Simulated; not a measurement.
Values are calculated unless marked as measured or tabulated.
Neutral einsteinium inside a hard spherical wall (all orbitals vanish at R), configuration held at [Rn] 5f11 7s2 and not refilled when levels cross. Code: a radial shooting solver on a logarithmic mesh with Libxc functionals. Model: scalar-relativistic Kohn-Sham, PBE, spin-polarised, spherical densities, finite nucleus; open shells are filled with parallel spins first (spin-orbit coupling, left out, can overturn this in heavy ions); Fermi nuclear charge, rms radius 5.85 fm (estimated from 0.836 A^(1/3) + 0.57 fm). Eigenvalues in eV for spin up, with the zero of energy where the potential of the charges vanishes at infinity; a dash marks a level that is unbound or too diffuse for the functional's potential to be trusted. A positive occupied level is held by the wall or, in an anion where self-interaction has pushed it up, behind a barrier. The pressure on the wall is -dE/dV.

[
 {"R (bohr)": "free", "E (hartree)": "-33794.5682", "kinetic (hartree)": "41066.608", "e(6s)": "-58.644", "e(6p)": "-25.057", "e(5f)": "-5.331", "e(7s)": "-4.063", "e(7p, empty)": "-0.870", "e(6d, empty)": "-0.736", "pressure (GPa)": "0"},
 {"R (bohr)": "20", "E (hartree)": "-33794.5682", "kinetic (hartree)": "41066.608", "e(6s)": "-58.644", "e(6p)": "-25.057", "e(5f)": "-5.331", "e(7s)": "-4.063", "e(7p, empty)": "-0.868", "e(6d, empty)": "-0.736", "pressure (GPa)": "< 0.0001"},
 {"R (bohr)": "15", "E (hartree)": "-33794.5682", "kinetic (hartree)": "41066.609", "e(6s)": "-58.643", "e(6p)": "-25.055", "e(5f)": "-5.329", "e(7s)": "-4.062", "e(7p, empty)": "-0.844", "e(6d, empty)": "-0.730", "pressure (GPa)": "0.000110"},
 {"R (bohr)": "12", "E (hartree)": "-33794.5680", "kinetic (hartree)": "41066.612", "e(6s)": "-58.621", "e(6p)": "-25.034", "e(5f)": "-5.308", "e(7s)": "-4.045", "e(7p, empty)": "-0.733", "e(6d, empty)": "-0.693", "pressure (GPa)": "0.00393"},
 {"R (bohr)": "10", "E (hartree)": "-33794.5664", "kinetic (hartree)": "41066.627", "e(6s)": "-58.525", "e(6p)": "-24.938", "e(5f)": "-5.213", "e(7s)": "-3.965", "e(7p, empty)": "-0.446", "e(6d, empty)": "-0.570", "pressure (GPa)": "0.0421"},
 {"R (bohr)": "7", "E (hartree)": "-33794.5342", "kinetic (hartree)": "41066.840", "e(6s)": "-57.622", "e(6p)": "-24.054", "e(5f)": "-4.324", "e(7s)": "-3.033", "e(7p, empty)": "1.684", "e(6d, empty)": "0.458", "pressure (GPa)": "1.57"},
 {"R (bohr)": "6", "E (hartree)": "-33794.4777", "kinetic (hartree)": "41067.133", "e(6s)": "-56.723", "e(6p)": "-23.192", "e(5f)": "-3.433", "e(7s)": "-1.823", "e(7p, empty)": "4.055", "e(6d, empty)": "1.538", "pressure (GPa)": "5.84"},
 {"R (bohr)": "5", "E (hartree)": "-33794.3154", "kinetic (hartree)": "41067.882", "e(6s)": "-55.046", "e(6p)": "-21.628", "e(5f)": "-1.748", "e(7s)": "1.046", "e(7p, empty)": "9.244", "e(6d, empty)": "3.709", "pressure (GPa)": "25.4"},
 {"R (bohr)": "3.5", "E (hartree)": "-33792.9667", "kinetic (hartree)": "41073.869", "e(6s)": "-47.566", "e(6p)": "-14.603", "e(5f)": "6.254", "e(7s)": "18.724", "e(7p, empty)": "36.851", "e(6d, empty)": "14.473", "pressure (GPa)": "445"},
 {"R (bohr)": "1.5", "E (hartree)": "-33702.9598", "kinetic (hartree)": "41392.392", "e(6s)": "124.04", "e(6p)": "202.26", "e(5f)": "157.79", "e(7s)": "529.45", "e(7p, empty)": "634.70", "e(6d, empty)": "300.63", "pressure (GPa)": "278000"}
]

Run times: 10 timed runs behind this took 0.3 to 0.39 s of wall time each (median 0.37 s), on one thread of Arm Neoverse V2. The hosts were shared with other jobs.
